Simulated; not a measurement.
The numbers below are computed, except where a source is named.
Po45+, configuration [Kr] 4d3.

Level of theory: Dirac Kohn-Sham, exchange-only PBE, spin-unpolarised, spherical densities, finite nucleus; open shells fill j = l - 1/2 first; Fermi nuclear charge, rms radius 5.5628 fm (a radial shooting solver on a logarithmic mesh with Libxc functionals).

Energy parts (hartree):
| part | energy |
|---|---|
| total | -20876.0385 |
| kinetic | 24738.7038 |
| electron-nucleus | -49732.9465 |
| Hartree | 4434.4519 |
| exchange | -316.2478 |

Orbitals (lengths in bohr, moments of r in powers of bohr; <r^-3> diverges for s and p1/2):
| orbital | occ. | eigenvalue (hartree) | <r^-3> | <1/r> |
|---|---|---|---|---|
| 1s1/2 | 2 | -3499.143 | - | 105.1 |
| 2s1/2 | 2 | -696.7305 | - | 26.13 |
| 2p1/2 | 2 | -673.2056 | - | 26.09 |
| 2p3/2 | 4 | -582.8919 | 25500 | 20.53 |
| 3s1/2 | 2 | -227.4030 | - | 9.687 |
| 3p1/2 | 2 | -216.9279 | - | 9.597 |
| 3p3/2 | 4 | -196.1005 | 6268 | 8.148 |
| 3d3/2 | 4 | -179.2338 | 1103 | 8.031 |
| 3d5/2 | 6 | -174.8037 | 891.6 | 7.714 |
| 4s1/2 | 2 | -103.5628 | - | 4.568 |
| 4p1/2 | 2 | -98.95502 | - | 4.491 |
| 4p3/2 | 4 | -92.31925 | 2057 | 3.998 |
| 4d3/2 | 3 | -85.05581 | 356.3 | 3.877 |
| 4d5/2 | 0 | -83.65860 | 285.0 | 3.770 |

The highest occupied level is 4d3/2 at -2314.5 eV. For comparison, the ionisation energy in NIST's Atomic Spectra Database is 2345 eV (theoretical). In exact Kohn-Sham theory the highest level is minus the ionisation energy; the functional's error, spin-orbit coupling or QED terms that a run lacks, the filling of open shells and the uncertainty of a tabulated value can all part the two. Summed over all electrons, <r^2> = 2.067 bohr^2, which gives a Langevin (diamagnetic) susceptibility term of -1.64 x 10^-6 cm^3/mol. The electron density at the nucleus is 3.219e+06 e/bohr^3.

Beside tabulated values, note that spin-unpolarised runs miss the spin-polarisation part of the exchange energy of open shells.

Cost: the run behind this took 0.09 s of wall time on one thread (processor not recorded).
